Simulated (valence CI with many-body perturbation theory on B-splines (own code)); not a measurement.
The numbers below are computed, except where a source is named.
**Ladder of approximations for Hs77+**

Level of theory: relativistic CI+MBPT: three valence electrons over a frozen Dirac-Fock core [Ar] 3d10, radial functions for each j: 11 s, 11 p, 9 d, 7 f, 5 g, 2 h, 1 i, with the one-electron correlation potential Σ1, the two-electron term Σ2, the three-electron term Σ3, Breit, model QED; selected CI, second order for the rest (own B-spline code, finite nucleus).

The last digits are not significant, and no measured levels were compared; by estimate large intervals hold to a few tenths of a per cent, small ones and those within an open d or f shell to about a per cent.

Each rung adds one term. CI alone is the Dirac-Coulomb CI over the frozen core; QED comes last and gives the full result, which names the levels. Energies are above (4s^2 4p1/2) J=1/2 on the same rung, in eV.

Levels are named by their leading jj configuration (3d3/2^4 stands for four electrons in 3d with j = 3/2), which in mixed levels can hold well under half, so a name can repeat and another be missing. Letters in brackets count levels of one name in rising energy.

| Level | CI alone |
| --- | --- |
| (4s 4p1/2^2) J=1/2 | 199.5 |
| (4s^2 4p3/2) J=3/2 | 784.8 |
| (4s 4p1/2 4p3/2) J=3/2 [a] | 958.4 |
| (4s 4p1/2 4p3/2) J=5/2 | 974.5 |
| (4s 4p1/2 4p3/2) J=3/2 [b] | 993.8 |
| (4s 4p1/2 4p3/2) J=1/2 | 997.2 |
| (4s^2 4d3/2) J=3/2 | 1080.8 |
| (4p1/2^2 4p3/2) J=3/2 | 1192.5 |
| (4s^2 4d5/2) J=5/2 | 1223.4 |
| (4s 4p1/2 4d3/2) J=3/2 [a] | 1238.3 |
| (4s 4p1/2 4d3/2) J=5/2 | 1254.1 |
| (4s 4p1/2 4d3/2) J=1/2 | 1277.0 |
| (4s 4p1/2 4d3/2) J=3/2 [b] | 1282.0 |
| (4s 4p1/2 4d5/2) J=5/2 [a] | 1398.7 |
| (4s 4p1/2 4d5/2) J=7/2 | 1411.9 |
| (4s 4p1/2 4d5/2) J=5/2 [b] | 1421.5 |

Problem. What do these energies become with core correlation, Breit and QED?

Solution. (4s 4p1/2^2) J=1/2 199.2 (-0.28); (4s^2 4p3/2) J=3/2 777.6 (-7.15); (4s 4p1/2 4p3/2) J=3/2 [a] 951.5 (-6.81); (4s 4p1/2 4p3/2) J=5/2 967.0 (-7.58); (4s 4p1/2 4p3/2) J=3/2 [b] 985.8 (-8.06); (4s 4p1/2 4p3/2) J=1/2 988.9 (-8.28); (4s^2 4d3/2) J=3/2 1069.9 (-10.89); (4p1/2^2 4p3/2) J=3/2 1184.0 (-8.46); (4s^2 4d5/2) J=5/2 1211.2 (-12.23); (4s 4p1/2 4d3/2) J=3/2 [a] 1228.7 (-9.60); (4s 4p1/2 4d3/2) J=5/2 1243.8 (-10.28); (4s 4p1/2 4d3/2) J=1/2 1266.0 (-11.00); (4s 4p1/2 4d3/2) J=3/2 [b] 1270.9 (-11.16); (4s 4p1/2 4d5/2) J=5/2 [a] 1386.8 (-11.85); (4s 4p1/2 4d5/2) J=7/2 1399.3 (-12.61); (4s 4p1/2 4d5/2) J=5/2 [b] 1409.0 (-12.45).

Problem. How does the ionisation energy move along the ladder, and which term matters most?

Solution. CI alone 6965.8, + Σ1 6968.5, + Σ2 6968.9, + Σ3 6968.8, + Breit 6953.9, + QED 6952.5 eV. The largest step is Breit, -14.9 eV. NIST lists 6950 ± 120 eV (theoretical).

Timing: the calculation behind this needed 1.9 min of wall time on one thread of Arm Neoverse V1. The host was shared with other jobs.
